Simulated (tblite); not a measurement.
Parent: `[SiH3:1][NH:2][SiH:3]1[CH:4]=[CH:5][CH:6]=[CH:7]1` with Si1–N2–Si3–C4 -172°, C4H9NSi2.

The geometries are computed with GFN2-xTB (gas phase). One conformer each, not checked by frequencies here.

```tsv
coordinate of the parent	value
Si1–N2	1.732 Å
N2–Si3	1.732 Å
Si3–C4	1.887 Å
C4=C5	1.336 Å
C5–C6	1.458 Å
C6=C7	1.337 Å
Si3–C7	1.891 Å
Si1–N2–Si3	127.8°
N2–Si3–C4	112.5°
N2–Si3–C7	117.8°
C4–Si3–C7	89.0°
Si3–C4–C5	109.1°
C4–C5–C6	116.5°
C5–C6–C7	116.4°
Si3–C7–C6	109.0°
```

How does the shared frame change in `[CH2:1]=[CH:2][C:3]1=[CH:4][Si@H:5]([NH:6][SiH3:7])[CH:8]=[CH:9]1` with C1–C2–C3–C4 -179°, C4–Si5–N6–Si7 173°, C6H11NSi2? Atoms pair as Si1 = Si7, N2 = N6, Si3 = Si5, C4 = C4, C5 = C3, C6 = C9, C7 = C8 (parent first).

```
    parent    relative  value in the relative  change
    Si1–N2      Si7–N6                1.731 Å  -0.001
    N2–Si3      N6–Si5                1.733 Å  +0.001
    Si3–C4      Si5–C4                1.880 Å  -0.007
     C4=C5       C4=C3                1.350 Å  +0.014
     C5–C6       C3–C9                1.468 Å  +0.010
     C6=C7       C9=C8                1.335 Å  -0.002
    Si3–C7      Si5–C8                1.889 Å  -0.002
Si1–N2–Si3  Si7–N6–Si5                 128.0°    +0.2
 N2–Si3–C4   N6–Si5–C4                 112.0°    -0.5
 N2–Si3–C7   N6–Si5–C8                 117.8°     0.0
 C4–Si3–C7   C4–Si5–C8                  88.8°    -0.2
 Si3–C4–C5   Si5–C4–C3                 110.2°    +1.1
  C4–C5–C6    C4–C3–C9                 114.8°    -1.7
  C5–C6–C7    C3–C9–C8                 116.8°    +0.4
 Si3–C7–C6   Si5–C8–C9                 109.4°    +0.4
```

Of the parent's bonds, C4–C5 changes most (+0.014 Å). Bonds of the relative outside the shared frame: C1=C2 1.329, C2–C3 1.452 Å. Point group C1 → C1.

How does the shared frame change in `[F:1][CH2:2][C:3]1=[CH:4][Si@@H:5]([NH:6][SiH3:7])[CH:8]=[CH:9]1` with F1–C2–C3–C4 1°, C4–Si5–N6–Si7 -85°, C5H10FNSi2? Atoms pair as Si1 = Si7, N2 = N6, Si3 = Si5, C4 = C8, C5 = C9, C6 = C3, C7 = C4 (parent first).

```json
{"parent": "Si1–N2", "relative": "Si7–N6", "value in the relative": "1.734 Å", "change": "+0.002"}
{"parent": "N2–Si3", "relative": "N6–Si5", "value in the relative": "1.730 Å", "change": "-0.002"}
{"parent": "Si3–C4", "relative": "Si5–C8", "value in the relative": "1.890 Å", "change": "+0.003"}
{"parent": "C4=C5", "relative": "C8=C9", "value in the relative": "1.334 Å", "change": "-0.002"}
{"parent": "C5–C6", "relative": "C9–C3", "value in the relative": "1.464 Å", "change": "+0.006"}
{"parent": "C6=C7", "relative": "C3=C4", "value in the relative": "1.338 Å", "change": "+0.001"}
{"parent": "Si3–C7", "relative": "Si5–C4", "value in the relative": "1.888 Å", "change": "-0.003"}
{"parent": "Si1–N2–Si3", "relative": "Si7–N6–Si5", "value in the relative": "127.8°", "change": "0.0"}
{"parent": "N2–Si3–C4", "relative": "N6–Si5–C8", "value in the relative": "112.1°", "change": "-0.4"}
{"parent": "N2–Si3–C7", "relative": "N6–Si5–C4", "value in the relative": "118.0°", "change": "+0.2"}
{"parent": "C4–Si3–C7", "relative": "C8–Si5–C4", "value in the relative": "89.1°", "change": "+0.1"}
{"parent": "Si3–C4–C5", "relative": "Si5–C8–C9", "value in the relative": "109.1°", "change": "0.0"}
{"parent": "C4–C5–C6", "relative": "C8–C9–C3", "value in the relative": "116.4°", "change": "-0.1"}
{"parent": "C5–C6–C7", "relative": "C9–C3–C4", "value in the relative": "116.2°", "change": "-0.2"}
{"parent": "Si3–C7–C6", "relative": "Si5–C4–C3", "value in the relative": "109.1°", "change": "+0.1"}
```

Of the parent's bonds, C5–C6 changes most (+0.006 Å). Bonds of the relative outside the shared frame: F1–C2 1.372, C2–C3 1.498 Å. Point group C1 → C1.

How does the shared frame change in `[CH3:1][CH2:2][O:3][C:4]1=[CH:5][Si@H:6]([NH:7][SiH3:8])[CH:9]=[CH:10]1` with C1–C2–O3–C4 -179°, C2–O3–C4–C5 0°, C5–Si6–N7–Si8 173°, C6H13NOSi2? Atoms pair as Si1 = Si8, N2 = N7, Si3 = Si6, C4 = C5, C5 = C4, C6 = C10, C7 = C9 (parent first).

```csv
parent,relative,value in the relative,change
Si1–N2,Si8–N7,1.731 Å,-0.001
N2–Si3,N7–Si6,1.733 Å,+0.001
Si3–C4,Si6–C5,1.871 Å,-0.016
C4=C5,C5=C4,1.343 Å,+0.007
C5–C6,C4–C10,1.467 Å,+0.009
C6=C7,C10=C9,1.333 Å,-0.004
Si3–C7,Si6–C9,1.892 Å,+0.001
Si1–N2–Si3,Si8–N7–Si6,128.1°,+0.3
N2–Si3–C4,N7–Si6–C5,112.5°,0.0
N2–Si3–C7,N7–Si6–C9,117.5°,-0.3
C4–Si3–C7,C5–Si6–C9,89.7°,+0.7
Si3–C4–C5,Si6–C5–C4,108.8°,-0.3
C4–C5–C6,C5–C4–C10,116.5°,0.0
C5–C6–C7,C4–C10–C9,116.2°,-0.2
Si3–C7–C6,Si6–C9–C10,108.8°,-0.2
```

Of the parent's bonds, Si3–C4 changes most (-0.016 Å). Bonds of the relative outside the shared frame: C1–C2 1.520, C2–O3 1.412, O3–C4 1.355 Å. Point group C1 → C1.

How does the shared frame change in `[NH2:1][C:2](=[O:3])[C:4]1=[CH:5][Si@@H:6]([NH:7][SiH3:8])[CH:9]=[CH:10]1` with H–N1–C2–O3 177° and 0°, N1–C2–C4–C5 -31°, C5–Si6–N7–Si8 -82°, C5H10N2OSi2? Atoms pair as Si1 = Si8, N2 = N7, Si3 = Si6, C4 = C9, C5 = C10, C6 = C4, C7 = C5 (parent first).

```csv
parent,relative,value in the relative,change
Si1–N2,Si8–N7,1.734 Å,+0.002
N2–Si3,N7–Si6,1.730 Å,-0.002
Si3–C4,Si6–C9,1.884 Å,-0.003
C4=C5,C9=C10,1.335 Å,-0.001
C5–C6,C10–C4,1.465 Å,+0.007
C6=C7,C4=C5,1.344 Å,+0.007
Si3–C7,Si6–C5,1.894 Å,+0.003
Si1–N2–Si3,Si8–N7–Si6,128.3°,+0.5
N2–Si3–C4,N7–Si6–C9,112.9°,+0.4
N2–Si3–C7,N7–Si6–C5,116.7°,-1.1
C4–Si3–C7,C9–Si6–C5,89.0°,0.0
Si3–C4–C5,Si6–C9–C10,109.3°,+0.2
C4–C5–C6,C9–C10–C4,116.6°,+0.1
C5–C6–C7,C10–C4–C5,115.9°,-0.5
Si3–C7–C6,Si6–C5–C4,109.0°,0.0
```

Of the parent's bonds, C5–C6 and C6–C7 change most and about equally (+0.007 Å). Bonds of the relative outside the shared frame: N1–C2 1.357, C2=O3 1.214, C2–C4 1.488 Å. Point group C1 → C1.

How does the shared frame change in `[O:1]=[C:2]([OH:3])[C:4]1=[CH:5][Si@@H:6]([NH:7][SiH3:8])[CH:9]=[CH:10]1` with O1–C2–O3–H 0°, O1–C2–C4–C5 179°, C5–Si6–N7–Si8 -170°, C5H9NO2Si2? Atoms pair as Si1 = Si8, N2 = N7, Si3 = Si6, C4 = C5, C5 = C4, C6 = C10, C7 = C9 (parent first).

| parent | relative | value in the relative | change |
| --- | --- | --- | --- |
| Si1–N2 | Si8–N7 | 1.736 Å | +0.004 |
| N2–Si3 | N7–Si6 | 1.727 Å | -0.005 |
| Si3–C4 | Si6–C5 | 1.891 Å | +0.004 |
| C4=C5 | C5=C4 | 1.344 Å | +0.008 |
| C5–C6 | C4–C10 | 1.464 Å | +0.006 |
| C6=C7 | C10=C9 | 1.335 Å | -0.002 |
| Si3–C7 | Si6–C9 | 1.890 Å | -0.001 |
| Si1–N2–Si3 | Si8–N7–Si6 | 127.8° | 0.0 |
| N2–Si3–C4 | N7–Si6–C5 | 111.5° | -1.0 |
| N2–Si3–C7 | N7–Si6–C9 | 118.4° | +0.6 |
| C4–Si3–C7 | C5–Si6–C9 | 89.2° | +0.2 |
| Si3–C4–C5 | Si6–C5–C4 | 108.8° | -0.3 |
| C4–C5–C6 | C5–C4–C10 | 116.5° | 0.0 |
| C5–C6–C7 | C4–C10–C9 | 116.3° | -0.1 |
| Si3–C7–C6 | Si6–C9–C10 | 109.2° | +0.2 |

Of the parent's bonds, C4–C5 changes most (+0.008 Å). Bonds of the relative outside the shared frame: O1=C2 1.207, C2–O3 1.346, C2–C4 1.474 Å. Point group C1 → C1.

Time and hardware: 6 timed runs behind this (GFN2-xTB geometry optimisation; inputs of 16 to 23 atoms) took 1.5 to 2.3 s of wall time each (median 1.9 s), on one thread of Arm Neoverse N1. The hosts were shared with other jobs.
